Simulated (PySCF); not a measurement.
Al2(mu-OMe)2(Cl)4 (C2H6Al2Cl4O2), SMILES C[O][Al]([Cl])[Cl].C[O][Al]([Cl])[Cl] (of the two monomers; the molecule is their bridged dimer), neutral, multiplicity 1.

Geometry optimised at PBE-D3(BJ)/def2-SVP. The isomer is the one that the SMILES or the coordinates give; other isomers of the formula were not compared. Other conformers were not sampled.

The numbers are results of C-PCM-ωB97X/def2-SVP in PySCF 2.14.0, not measurements.

The values are the electrostatic part of the solvation free energy, E(continuum) − E(gas) at the gas-phase geometry, in a cavity of scaled van der Waals radii (PySCF's table); cavitation and dispersion terms are not included. A continuum can't describe solvent molecules that bind to the metal. In vacuum the orbital gap is 13.10 eV. The dipole moment in vacuum is 0.00 D.

```json
[
 {"solvent": "water", "ε": "78.36", "ΔG(elec) (kcal/mol)": "-9.9", "dipole (D)": "0.00", "gap (eV)": "13.42"},
 {"solvent": "cyclohexanone", "ε": "15.62", "ΔG(elec) (kcal/mol)": "-9.3", "dipole (D)": "0.00", "gap (eV)": "13.41"},
 {"solvent": "methanol", "ε": "32.61", "ΔG(elec) (kcal/mol)": "-9.7", "dipole (D)": "0.00", "gap (eV)": "13.42"}
]
```
